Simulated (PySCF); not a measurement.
Spectra and structures to be paired. Theory: TDDFT CAM-B3LYP/def2-SVPD, vertical, gas phase, core orbitals frozen in the response (PySCF 2.14.0, density-fitted response routines). Geometries: PBE0-D3(BJ)/def2-SVP; one conformer of each isolated species. Triplets are in the Tamm–Dancoff approximation.

A. `C1CCC(S)C1`
B. `C[C@@H]1CCCS1`
C. `C(C[N+]#[C-])#C`
D. `F[BH2-][N+]#CC`
E. `CC[N+]([AlH3-])(CC)CC`

Lowest singlet levels (six at most, fewer where fewer were computed) with oscillator strengths:

1. 221 nm (f 0.003); 200 nm (f 0.157); 184 nm (f 0.005); 163 nm (f 0.040); 160 nm (f 0.015); 155 nm (f 0.013); T1 5.37 eV
2. 222 nm (f 0.007); 202 nm (f 0.027); 183 nm (f 0.013); 167 nm (f 0.013); 163 nm (f 0.028); 159 nm (f 0.071); T1 5.14 eV
3. 178 nm (f 0.000); 175 nm (f 0.003); 172 nm (f 0.075); 169 nm (f 0.095); 162 nm (f 0.008); 155 nm (f 0.032); T1 6.52 eV
4. 194 nm (f 0.000); 183 nm (f 0.002); 179 nm (f 0.000); 160 nm (f 0.017); 156 nm (f 0.006); 155 nm (f 0.038); T1 5.31 eV
5. 240 nm (f 0.000); 206 nm (f 0.030); 196 nm (f 0.005); 190 nm (f 0.027); 175 nm (f 0.012); 167 nm (f 0.006); T1 4.74 eV

Question: Which spectrum belongs to which structure?

Answer: 1 = D, 2 = A, 3 = E, 4 = C, 5 = B.
- A: S1 at 5.57 eV, HOMO→LUMO (42%), HOMO→LUMO+2 (38%); Löwdin shares by element: HOMO sulfur 74%, carbon 12% or more, hydrogen 6% or more; LUMO sulfur 29%, carbon 16% or more, hydrogen 10% or more (atoms not listed hold the other 45%); HOMO -8.07 and LUMO 1.04 eV; point group Cs.
- B: S1 at 5.17 eV, HOMO→LUMO+1 (70%), HOMO→LUMO+4 (11%); Löwdin shares by element: HOMO sulfur 69%, carbon 19% or more; LUMO carbon 23% or more, sulfur 16%, hydrogen 8% or more (atoms not listed hold the other 52%); HOMO -7.50 and LUMO 1.30 eV.
- C: S1 at 6.38 eV, HOMO→LUMO+1 (42%), HOMO→LUMO (31%), HOMO→LUMO+4 (14%); Löwdin shares by element: HOMO carbon 86% or more; LUMO carbon 55% or more, hydrogen 12% or more (atoms not listed hold the other 33%); HOMO -9.85 and LUMO 0.90 eV; point group Cs, 2 of its 6 listed states under f = 0.0005.
- D: S1 at 5.60 eV, HOMO→LUMO (86%), HOMO→LUMO+1 (10%); Löwdin shares by element: HOMO hydrogen 37% or more, boron 31%, fluorine 22%; LUMO carbon 48%, nitrogen 29%, hydrogen 10% or more; HOMO -8.70 and LUMO 0.27 eV.
- E: S1 at 6.98 eV, HOMO→LUMO+4 (57%), HOMO→LUMO+1 (28%); Löwdin shares by element: HOMO hydrogen 55% or more, aluminium 35%; LUMO carbon 20% or more, aluminium 13%, hydrogen 6% or more (atoms not listed hold the other 60%); HOMO -8.57 and LUMO 0.92 eV.
A and D have S1 within 0.03 eV of each other; their strongest listed levels stand at 7.80 eV (f 0.071) and 6.20 eV (f 0.157).

Run times: 5 timed runs behind this (TDDFT CAM-B3LYP/def2-SVPD; inputs of 8 to 26 atoms) took 15 s to 9.1 min of wall time each (median 45 s), on one thread of Arm Neoverse V1 or Intel Xeon 6975P-C (where recorded). Some hosts were shared, so the times are rough.
